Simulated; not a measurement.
Results of a calculation; reference values are marked as such.
Q: Ionisation of neutral dubnium, [Rn] 5f14 6d3 7s2, to [Rn] 5f14 6d2 7s2 as the strength of local exchange is varied. Code: a radial shooting solver on a logarithmic mesh with Libxc functionals. Model: Dirac Kohn-Sham, Slater X-alpha exchange (alpha = 2/3 is LDA exchange), no correlation, spin-unpolarised, spherical densities, finite nucleus; open shells fill j = l - 1/2 first; Fermi nuclear charge, rms radius 5.96 fm (estimated from 0.836 A^(1/3) + 0.57 fm).

| alpha | E(Db) (hartree) | exchange (hartree) | IE (eV) | -e of the level emptied (eV) | <r> of it (bohr) |
|---|---|---|---|---|---|
| 0.559 | -39594.1615 | -490.4766 | 5.159 | 1.616 (6d3/2) | 2.641 |
| 0.569 | -39602.9367 | -499.3689 | 5.249 | 1.683 (6d3/2) | 2.627 |
| 0.667 | -39689.0436 | -586.7313 | 6.160 | 2.393 (6d3/2) | 2.508 |
| 0.811 | -39815.9288 | -715.8189 | 7.620 | 3.587 (6d3/2) | 2.366 |
| 0.866 | -39864.5052 | -765.3484 | 8.215 | 4.087 (6d3/2) | 2.319 |
| 0.937 | -39927.3052 | -829.4705 | 9.012 | 4.766 (6d3/2) | 2.263 |
| ? | -39970.7068 | -873.8446 | 9.580 | 5.256 (6d3/2) | 2.227 |

Which alpha was used in the last row?

A: alpha = 0.986. NIST Atomic Spectra Database: 6.8 +/- 0.5 eV (theoretical). The Delta-SCF value meets it near alpha = 0.73. Spin polarisation and multiplet splitting are left out, so open shells lie too high by an amount that depends on their filling.

Beside tabulated values, note that spin-unpolarised runs miss the spin-polarisation part of the exchange energy of open shells.

Run times: 14 timed runs behind this needed 0.25 to 0.29 s of wall time each (median 0.27 s), on one thread (processor not recorded).
